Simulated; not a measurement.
CH$_{3}$FGaNO, SMILES `[F][Ga]1[NH]C[O]1`, relaxed with RKS PBE0-D4/def2-TZVP from a GFN2-xTB geometry. The force threshold is 0.005 eV/Å; the program also tests the step.

The species carries charge 0 and has multiplicity 1.

Start:

```xyz
8

F    -1.586   -1.541    2.245
Ga   -0.718   -0.710    0.973
N    -0.281    0.956    0.140
C     0.684    0.175   -0.634
O     0.700   -1.123   -0.097
H    -0.927    1.489   -0.437
H     0.449    0.144   -1.706
H     1.679    0.610   -0.482
```

| step | energy (eV) | largest force (eV/Å) | largest move (Å) |
| --- | --- | --- | --- |
| 1 | -59707.3555 | 1.056 | 0.000 |
| 2 | -59707.4122 | 0.480 | 0.052 |
| 3 | -59707.4293 | 0.154 | 0.042 |
| 4 (rejected) | -59707.4267 | 0.721 | 0.078 |
| 5 | -59707.4351 | 0.064 | 0.037 |
| 6 | -59707.4378 | 0.049 | 0.050 |
| 7 (rejected) | -59707.4376 | 0.058 | 0.017 |
| 8 | -59707.4380 | 0.014 | 0.008 |
| 9 | -59707.4380 | 0.007 | 0.002 |
| 10 | -59707.4380 | 0.003 | 0.001 |

End:

```xyz
8

F    -1.616   -1.500    2.197
Ga   -0.690   -0.703    0.977
N    -0.332    0.876    0.126
C     0.697    0.168   -0.646
O     0.736   -1.128   -0.067
H    -0.928    1.536   -0.350
H     0.454    0.108   -1.715
H     1.679    0.643   -0.522
```

Hardware: 4 threads of an AMD EPYC 7B13 on a shared host. Wall time 29 s, peak host memory 0.52 GiB.
